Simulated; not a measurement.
Correlation energies from several functionals, in hartree. Species: Mg2+ [Ne]; Lr2+ [Rn] 5f14 7s1; Be+ [He] 2s1; Lr+ [Rn] 5f14 7s2; Cr [Ar] 3d5 4s1. Calculated with a radial shooting solver on a logarithmic mesh with Libxc functionals: non-relativistic Kohn-Sham, LDA (Slater exchange, Perdew-Wang correlation), spin-polarised, spherical densities, point nucleus. Every spin shell is full or empty, so the densities are truly spherical. Functionals are evaluated on that one density, not self-consistently.

functional      Mg2+     Lr2+        Be+      Lr+        Cr
PW92        -0.81711  -11.006   -0.17228  -11.049   -1.9370
Wigner      -0.52798  -5.4798   -0.10851  -5.5409   -1.1090
Chachiyo    -0.80176  -10.897   -0.16886  -10.939   -1.9002
PBE         -0.37332  -6.6297  -0.053690  -6.6548  -0.98272
PBEsol      -0.43975  -7.3765  -0.068555  -7.4073   -1.1354
LYP         -0.41143  -5.6505  -0.061535  -5.6821   -1.0085
PW91        -0.41123  -7.0911  -0.061737  -7.1171   -1.0730
AM05        -0.73655  -10.431   -0.15060  -10.468   -1.7751
OP (B88)    -0.41205  -5.5732  -0.068420  -5.5968  -0.96771
TPSS        -0.37665  -6.6245  -0.051880  -6.6521  -0.98279
revTPSS     -0.38628  -6.6694  -0.054803  -6.7004   -1.0016
B95         -0.43421  -8.3101  -0.061788  -8.3370   -1.1535
Tao-Mo      -0.33714  -6.5128  -0.036904  -6.5369  -0.92340

Timing: 5 timed runs behind this took 0.07 to 0.34 s of wall time each (median 0.15 s), on one thread (processor not recorded).
